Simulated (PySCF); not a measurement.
# Highest orbital energy against ionisation energy along the 6p block

Calculated with PySCF 2.14, no spin-orbit coupling. Each cell gives −ε(HOMO) / ΔSCF in eV; NIST values include spin-orbit coupling, (s) semi-empirical, (t) theoretical.

| species | UHF | LDA | PBE | PBE0 | r2SCAN | NIST (lowest levels) |
| --- | --- | --- | --- | --- | --- | --- |
| Tl+ (def2-TZVPPD with the def2 core potential (60 electrons), ECP) | 18.720 / 18.362 | 16.678 / 20.985 | 16.275 / 20.514 | 17.135 / 20.195 | 16.480 / 20.329 | 20.428 |
| Pb+ (def2-TZVPPD with the def2 core potential (60 electrons), ECP) | 13.463 / 13.202 | 10.315 / 13.916 | 10.208 / 13.707 | 11.173 / 13.734 | 10.512 / 13.801 | 15.032 |
| Bi+ (def2-TZVPPD with the def2 core potential (60 electrons), ECP) | 15.663 / 15.308 | 12.104 / 15.981 | 11.998 / 15.763 | 13.080 / 15.823 | 12.361 / 15.910 | 16.703 |
| Po+ (def2-TZVPPD with the def2 core potential (60 electrons), ECP) | 17.907 / 17.475 | 13.902 / 18.045 | 13.807 / 17.837 | 15.013 / 17.940 | 14.257 / 18.074 | 19.3 ± 1.7 (s) |
| At+ (def2-TZVPPD with the def2 core potential (60 electrons), ECP) | 17.283 / 16.644 | 13.942 / 18.064 | 13.743 / 17.724 | 14.875 / 17.727 | 13.990 / 17.673 | 17.88 ± 0.02 (s) |
| Rn+ (def2-TZVPPD with the def2 core potential (60 electrons), ECP) | 19.562 / 18.839 | 15.790 / 20.162 | 15.595 / 19.824 | 16.844 / 19.864 | 15.902 / 19.816 | 18.99 ± 0.06 (t) |

Task: How far is −ε(HOMO) from ΔSCF on average for each method, and why?

Result: UHF 0.46 eV; LDA -4.07 eV; PBE -3.96 eV; PBE0 -2.86 eV; r2SCAN -3.68 eV. Hartree-Fock orbital energies lack relaxation and so exceed the ΔSCF value; semilocal functionals have convex E(N) from self-interaction, so their HOMO lies far too high; exact exchange moves hybrids part of the way back.
